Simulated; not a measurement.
Reaction (substitution at a C–Si bond): `OB(Cl)C[SiH3]` + H–F → `OB(Cl)CF` + SiH₄

Program: an electronic-structure code. Geometries: PBE0-D4/def2-TZVP. ΔE: electronic, gas phase. CBS: MP2 limit from def2 TZ/QZ plus the TZ coupled-cluster correction, frozen cores. This one scheme is used for every species. DFT in def2-TZVPP. B3LYP here is the variant with VWN-RPA as its local correlation; programs differ in this. Each species was taken in one conformer, which may not be the lowest.

CCSD(T)/CBS gives +133.7 kJ/mol.

Q: Another level gave +119.6 kJ/mol. Which?
A. HF/def2-TZVPP
B. B3LYP-D4/def2-TZVPP
C. r2SCAN/def2-TZVPP
D. PBE-QIDH/def2-TZVPP

A: C. r2SCAN 119.6, B3LYP-D4 115.3, HF/def2-TZVPP 100.2, PBE-QIDH 132.0 kJ/mol.

Largest T1 diagnostic among the species: 0.012.

The D4 term adds +10.1 kJ/mol with B3LYP and +5.7 kJ/mol with PBE0; it sums over pairs of atoms, weighted by their polarisabilities, and B3LYP, whose exchange is more repulsive, gets the larger term. At CCSD(T), def2-SVP lies −26.7 kJ/mol from the extrapolated value and def2-TZVPP −6.3 kJ/mol. From PBE to PBE0 (25 % exact exchange), in def2-TZVPP and without D4, ΔE moves by +6.1 kJ/mol.

CCSD(T)/CBS has its own doubt, a few kJ/mol and more with outer-core shells, so smaller differences from it don't rank the levels.

Wall-clock times of runs on species here (2 to 11 atoms): PBE0-D4/def2-TZVPP single point (4 runs), 0.15 to 3.2 s each; PBE0-D4/def2-TZVP vibrational analysis (4 runs), 1.2 s to 2.5 min each. They ran on 2 to 4 threads of Arm Neoverse V1 or Arm Neoverse V2 (where recorded). Some hosts were shared, so the times are rough. The program was a development build.
